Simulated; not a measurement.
All-electron atom: O in [He] 2s2 2p4.

Method: scalar-relativistic Kohn-Sham, PBE, spin-polarised, spherical densities, point nucleus; open shells are filled with parallel spins first; computed with a radial shooting solver on a logarithmic mesh with Libxc functionals.

Energy parts (Ry):
| part | energy |
|---|---|
| total | -150.11520 |
| kinetic | 149.91752 |
| electron-nucleus | -356.37706 |
| Hartree | 73.03388 |
| exchange-correlation | -16.68955 |

Orbitals (lengths in bohr, moments of r in powers of bohr; r(max) is where P^2 peaks):
\begin{tabular}{lrrrrr}
orbital & occ. & eigenvalue (Ry) & <r^2> & r(max) & <1/r> \\ \hline
1s up & 1 & -37.83813 & 0.05393 & 0.1292 & 7.630 \\
1s down & 1 & -37.74752 & 0.05367 & 0.1290 & 7.641 \\
2s up & 1 & -1.85336 & 1.547 & 0.8671 & 1.294 \\
2s down & 1 & -1.61461 & 1.641 & 0.8775 & 1.262 \\
2p up & 3 & -0.75142 & 2.003 & 0.8102 & 1.127 \\
2p down & 1 & -0.52814 & 2.417 & 0.8345 & 1.066 \\
\end{tabular}

The highest occupied level is 2p down at -7.186 eV. The density falls to 0.001 e/bohr^3 at r = 3.28 bohr. For comparison, the ionisation energy in NIST's Atomic Spectra Database is 13.618 eV (measured). In exact Kohn-Sham theory the highest level is minus the ionisation energy, but local and semilocal functionals leave it too shallow, through self-interaction and a potential that decays too fast; potentials with the right tail come closer. Spin moment in Bohr magnetons: 2. Summed over all electrons, <r^2> = 11.72 bohr^2, which gives a Langevin (diamagnetic) susceptibility term of -9.28 x 10^-6 cm^3/mol.

Run on one thread of a shared host, so times are rough (Intel(R) Xeon(R) Platinum 8375C CPU @ 2.90GHz): 0.11 s of CPU time, 0.11 s wall, 14 iterations on 2597 mesh points.
